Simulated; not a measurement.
## Molecular dynamics of MgH8Cl2O4

Input:

```yaml
crystal:
  lattice:
    - [5.511272, 0.0, 0.0]
    - [0.0, 5.511272, 0.0]
    - [0.0, 0.0, 5.511272]
  atoms:
    - { symbol: O, position: [0.28766855, 0.99635587, 0.18811891] }
    - { symbol: H, position: [0.35781989, 0.83758302, 0.12919112] }
    - { symbol: H, position: [0.28518517, 0.98333337, 0.3682707] }
    - { symbol: O, position: [0.0483366, 0.73795246, 0.74214563] }
    - { symbol: H, position: [0.20171596, 0.82670792, 0.70939073] }
    - { symbol: H, position: [0.10562266, 0.61135544, 0.85467624] }
    - { symbol: O, position: [0.84147381, 0.0785398, 1.05690716] }
    - { symbol: H, position: [1.01754954, 0.05129674, 1.08822207] }
    - { symbol: H, position: [0.79726957, -0.02427201, 0.9176054] }
    - { symbol: O, position: [0.8414864, 0.51684821, 0.38090411] }
    - { symbol: H, position: [0.91826648, 0.58602189, 0.53085971] }
    - { symbol: H, position: [0.80747029, 0.65566516, 0.27586277] }
    - { symbol: Mg, position: [0.60357076, 0.25839517, 0.25394146] }
    - { symbol: Cl, position: [0.4830491, 0.11638153, 0.64230629] }
    - { symbol: Cl, position: [0.51532731, 0.56750223, 0.9748139] }
basis:
  ecutwfc: 420.0
kpoints:
  mp_grid: { grid: [1, 1, 1] }
hamiltonian:
  xc: pbe
  dispersion: d3bj
scf:
  occupations: { method: fermi_dirac, width: 0.02 }
  lower_state_search: "off"
md:
  timestep: 0.5
  n_steps: 300
  ensemble: nvt_langevin
  temperature: 400.0
  initial_velocities: maxwell_boltzmann
  seed: 638409
  friction: 0.02
```

Command:

```bash
$ dft run input.yaml --threads 1 --pin off --max-ram 3072MiB --backend cpu --events-out ev --progress --plain --runs-dir out
```

It starts from a partly relaxed structure (largest force component 0.37 eV/Å).

Output, in part (step lines):

```
md step     0: t =     0.00 fs  T =   373.3 K  F+E_penalty+E_count = -6487.37282015 eV  E_kin = 0.723856 eV  (8 SCF iters)
md step     1: t =     0.50 fs  T =   385.7 K  F+E_penalty+E_count = -6487.36959446 eV  E_kin = 0.747747 eV  (7 SCF iters)
md step     2: t =     1.00 fs  T =   378.5 K  F+E_penalty+E_count = -6487.34894123 eV  E_kin = 0.733859 eV  (7 SCF iters)
md step     3: t =     1.50 fs  T =   342.8 K  F+E_penalty+E_count = -6487.31697484 eV  E_kin = 0.664668 eV  (7 SCF iters)
md step     4: t =     2.00 fs  T =   348.6 K  F+E_penalty+E_count = -6487.27911711 eV  E_kin = 0.675942 eV  (7 SCF iters)
md step     5: t =     2.50 fs  T =   347.8 K  F+E_penalty+E_count = -6487.24122784 eV  E_kin = 0.674368 eV  (6 SCF iters)
md step     6: t =     3.00 fs  T =   331.1 K  F+E_penalty+E_count = -6487.21717785 eV  E_kin = 0.641994 eV  (6 SCF iters)
md step     7: t =     3.50 fs  T =   319.4 K  F+E_penalty+E_count = -6487.21452988 eV  E_kin = 0.619270 eV  (6 SCF iters)
[... lines left out ...]
md step   299: t =   149.50 fs  T =   306.6 K  F+E_penalty+E_count = -6486.93131151 eV  E_kin = 0.594391 eV  (6 SCF iters)
md step   300: t =   150.00 fs  T =   309.4 K  F+E_penalty+E_count = -6486.96758288 eV  E_kin = 0.599947 eV  (7 SCF iters)
```

The steps, from the saved trajectory:

```json
{"time (fs)": "0.0", "T (K)": "373", "potential energy less start (eV)": "0.000"}
{"time (fs)": "5.0", "T (K)": "344", "potential energy less start (eV)": "0.132"}
{"time (fs)": "10.0", "T (K)": "250", "potential energy less start (eV)": "0.214"}
{"time (fs)": "15.0", "T (K)": "217", "potential energy less start (eV)": "0.378"}
{"time (fs)": "20.0", "T (K)": "220", "potential energy less start (eV)": "0.396"}
{"time (fs)": "25.0", "T (K)": "246", "potential energy less start (eV)": "0.389"}
{"time (fs)": "30.0", "T (K)": "271", "potential energy less start (eV)": "0.324"}
{"time (fs)": "35.0", "T (K)": "290", "potential energy less start (eV)": "0.346"}
{"time (fs)": "40.0", "T (K)": "313", "potential energy less start (eV)": "0.304"}
{"time (fs)": "45.0", "T (K)": "245", "potential energy less start (eV)": "0.316"}
{"time (fs)": "50.0", "T (K)": "208", "potential energy less start (eV)": "0.323"}
{"time (fs)": "55.0", "T (K)": "248", "potential energy less start (eV)": "0.279"}
{"time (fs)": "60.0", "T (K)": "254", "potential energy less start (eV)": "0.304"}
{"time (fs)": "65.0", "T (K)": "380", "potential energy less start (eV)": "0.181"}
{"time (fs)": "70.0", "T (K)": "284", "potential energy less start (eV)": "0.254"}
{"time (fs)": "75.0", "T (K)": "279", "potential energy less start (eV)": "0.255"}
{"time (fs)": "80.0", "T (K)": "217", "potential energy less start (eV)": "0.418"}
{"time (fs)": "85.0", "T (K)": "313", "potential energy less start (eV)": "0.371"}
{"time (fs)": "90.0", "T (K)": "200", "potential energy less start (eV)": "0.413"}
{"time (fs)": "95.0", "T (K)": "272", "potential energy less start (eV)": "0.285"}
{"time (fs)": "100.0", "T (K)": "272", "potential energy less start (eV)": "0.394"}
{"time (fs)": "105.0", "T (K)": "307", "potential energy less start (eV)": "0.288"}
{"time (fs)": "110.0", "T (K)": "271", "potential energy less start (eV)": "0.369"}
{"time (fs)": "115.0", "T (K)": "332", "potential energy less start (eV)": "0.358"}
{"time (fs)": "120.0", "T (K)": "248", "potential energy less start (eV)": "0.428"}
{"time (fs)": "125.0", "T (K)": "259", "potential energy less start (eV)": "0.480"}
{"time (fs)": "130.0", "T (K)": "206", "potential energy less start (eV)": "0.450"}
{"time (fs)": "135.0", "T (K)": "208", "potential energy less start (eV)": "0.420"}
{"time (fs)": "140.0", "T (K)": "184", "potential energy less start (eV)": "0.423"}
{"time (fs)": "145.0", "T (K)": "340", "potential energy less start (eV)": "0.363"}
{"time (fs)": "150.0", "T (K)": "309", "potential energy less start (eV)": "0.405"}
```

All steps were run. The mean temperature of the second half is 33 % below the set value. A run of 0.15 ps of so small a system gives no equilibrium averages. Limits of this set-up: coarse k mesh.

Mean squared displacements from the first frame to the last, about the centre of mass: O 0.13 Å², H 0.18 Å², Mg 0.02 Å², Cl 0.11 Å².

Last frame:

```xyz
15
Lattice="5.5113 0.0000 0.0000 0.0000 5.5113 0.0000 0.0000 0.0000 5.5113" Properties=species:S:1:pos:R:3
O 1.729 5.562 1.163
H 2.215 4.799 0.583
H 1.850 5.091 2.006
O 0.215 4.332 3.970
H 0.970 4.865 3.631
H 0.711 3.794 4.605
O 4.696 0.669 6.121
H 5.631 0.326 6.384
H 4.407 0.343 5.232
O 4.102 3.027 2.323
H 4.584 3.329 3.147
H 4.178 3.790 1.593
Mg 3.168 1.452 1.602
Cl 2.976 0.459 3.741
Cl 2.633 3.060 5.383
```

Time of the run: 6.5 min on 1 thread of Arm Neoverse N1, with other jobs on the host, peak memory 0.31 GiB.
